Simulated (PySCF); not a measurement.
A PySCF script (with the pyscf-properties extension) for the NMR shieldings of `C#C[C@H]1CCC12CCC2`, C₉H₁₂, on a GFN2-xTB geometry:

```python
import basis_set_exchange as bse
import numpy as np
from pyscf import gto, dft
from pyscf.prop import nmr

atoms = """
C     2.331684    1.365825   -1.606391
C     1.770084    0.469733   -1.043819
C     1.088722   -0.577511   -0.328852
C     1.616362   -0.895723    1.087374
C     0.181485   -0.825022    1.624786
C    -0.293902   -0.240998    0.287023
C    -1.586694   -0.734939   -0.376089
C    -2.155858    0.691222   -0.328932
C    -0.826121    1.198657    0.249590
H     2.831700    2.135828   -2.113812
H     1.031937   -1.470352   -0.958402
H     2.124798   -1.851815    1.194228
H     2.255977   -0.105051    1.474734
H     0.032561   -0.184490    2.492361
H    -0.246745   -1.805061    1.831806
H    -2.138151   -1.473540    0.204473
H    -1.439652   -1.118282   -1.384914
H    -2.419075    1.107805   -1.298806
H    -3.002628    0.805941    0.344466
H    -0.898753    1.676925    1.225050
H    -0.266650    1.847793   -0.421644
"""
names = dict.fromkeys(["C", "H"], "pcSseg-1")
basis = {el: gto.basis.parse(bse.get_basis(n, elements=[el], fmt="nwchem")) for el, n in names.items()}
mol = gto.M(atom=atoms, basis=basis, charge=0, verbose=0)
mf = dft.RKS(mol, xc="PBE0")
mf.grids.level = 2
mf.grids.alignment = dft.numint.BLKSIZE   # the property module wants whole blocks of grid points
mf.conv_tol = 1e-9
mf.kernel()

calc = nmr.RKS(mf)   # GIAO
C = mf.mo_coeff
Co = C[:, mf.mo_occ > 0]
resp = mf.gen_response(singlet=True, hermi=2)
def vind(x):   # induced exchange potential for any number of trial vectors
    d = np.einsum("pi,xij,qj->xpq", C, 2 * x.reshape(-1, C.shape[1], Co.shape[1]), Co, optimize=True)
    return np.einsum("xpq,pi,qj->xij", resp(d - d.transpose(0, 2, 1)), C, Co, optimize=True).ravel()
mo1, _ = nmr.rhf.solve_mo1(calc, with_cphf=vind)
sigma = calc.kernel(mo1)
for i, s in enumerate(sigma):   # ppm
    print("%2d %-2s %9.2f" % (i, mol.atom_pure_symbol(i), np.trace(s) / 3))
```

Question: Give the expected output.

Answer: 
```
 0 C     105.67
 1 C      96.23
 2 C     151.27
 3 C     162.46
 4 C     150.32
 5 C     146.95
 6 C     150.86
 7 C     172.90
 8 C     155.54
 9 H      29.79
10 H      29.03
11 H      29.54
12 H      29.87
13 H      29.76
14 H      29.73
15 H      29.71
16 H      29.72
17 H      29.88
18 H      29.81
19 H      29.93
20 H      28.64
```

These numbers come from an equivalent density-fitted implementation of the same equations, which agrees with the script to about 0.01 ppm for H and up to a few tenths of a ppm for heavy atoms, so last digits may differ.

Size and cost of the density-fitted run: 213 basis functions, 36 s wall time on 1 thread of an AMD EPYC 7R43 64-Core, shared host; peak memory 0.96 GiB.
